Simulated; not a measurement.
Ionisation ladder of berkelium, from Bk44+ to Bk65+. Each ion is in the ground configuration listed by NIST, and IE = E(next ion) - E(this ion). Method: scalar-relativistic Kohn-Sham, BLYP, spin-polarised, spherical densities, finite nucleus; open shells are filled with parallel spins first (spin-orbit coupling, left out, can overturn this in heavy ions); Fermi nuclear charge, rms radius 5.82 fm (estimated from 0.836 A^(1/3) + 0.57 fm); computed with a radial shooting solver on a logarithmic mesh with Libxc functionals.

species      configuration  E (hartree)  IE, Delta-SCF (eV)  -e(HOMO) (eV)     HOMO  IE, NIST (eV)    kind  error (eV)
Bk44+        [Kr] 4d10 4f7  -30878.8527              2199.4         2161.7    4f up           2140  theory       +59.4
Bk45+        [Kr] 4d10 4f6  -30798.0272              2277.0         2238.9    4f up           2240  theory       +37.0
Bk46+        [Kr] 4d10 4f5  -30714.3481              2355.6         2317.1    4f up           2320  theory       +35.6
Bk47+        [Kr] 4d10 4f4  -30627.7816              2435.1         2396.1    4f up           2410  theory       +25.1
Bk48+        [Kr] 4d10 4f3  -30538.2945              2515.4         2476.1    4f up           2490  theory       +25.4
Bk49+        [Kr] 4d10 4f2  -30445.8545              2596.6         2556.9    4f up           2580  theory       +16.6
Bk50+        [Kr] 4d10 4f1  -30350.4301              2678.7         2638.6    4f up           2670  theory        +8.7
Bk51+            [Kr] 4d10  -30251.9907              3112.8         3077.4       4d           3080  theory       +32.8
Bk52+             [Kr] 4d9  -30137.5958              3189.2         3153.5  4d down           3154  theory       +35.2
Bk53+             [Kr] 4d8  -30020.3958              3265.8         3230.0  4d down           3232  theory       +33.8
Bk54+             [Kr] 4d7  -29900.3782              3342.8         3306.9  4d down           3315  theory       +27.8
Bk55+             [Kr] 4d6  -29777.5319              3420.0         3384.0  4d down           3393  theory       +27.0
Bk56+             [Kr] 4d5  -29651.8487              3517.8         3480.7    4d up           3469  theory       +48.8
Bk57+             [Kr] 4d4  -29522.5724              3597.4         3560.1    4d up           3630  theory       -32.6
Bk58+             [Kr] 4d3  -29390.3707              3677.3         3639.9    4d up           3709  theory       -31.7
Bk59+             [Kr] 4d2  -29255.2317              3757.5         3720.0    4d up           3797  theory       -39.5
Bk60+             [Kr] 4d1  -29117.1458              3837.8         3800.2    4d up           3877  theory       -39.2
Bk61+                 [Kr]  -28976.1078              4312.3         4276.4       4p           4202  theory      +110.3
Bk62+    [Ar] 3d10 4s2 4p5  -28817.6342              4390.9         4355.3  4p down           4281  theory      +109.9
Bk63+    [Ar] 3d10 4s2 4p4  -28656.2708              4468.8         4433.5  4p down           4365  theory      +103.8
Bk64+    [Ar] 3d10 4s2 4p3  -28492.0464              4569.0         4532.1    4p up           4445  theory      +124.0
Bk65+    [Ar] 3d10 4s2 4p2  -28324.1376              4649.4         4612.7    4p up           4940  theory      -290.6

Reference values: NIST Atomic Spectra Database (exp. = measured, semi-emp. = semi-empirical, theory = theoretical value adopted there). The ionisation energy per charge of the ion left behind rises most, in proportion, at Bk51+ ([Kr] 4d10), from 52.523 to 59.862 eV. Open shells are spherical and high-spin; term and fine-structure splittings are not resolved. Spin-orbit splitting is averaged out at the scalar-relativistic level.

Cost: 23 timed runs behind this took 0.18 to 0.23 s of wall time each (median 0.21 s), on one thread (processor not recorded).
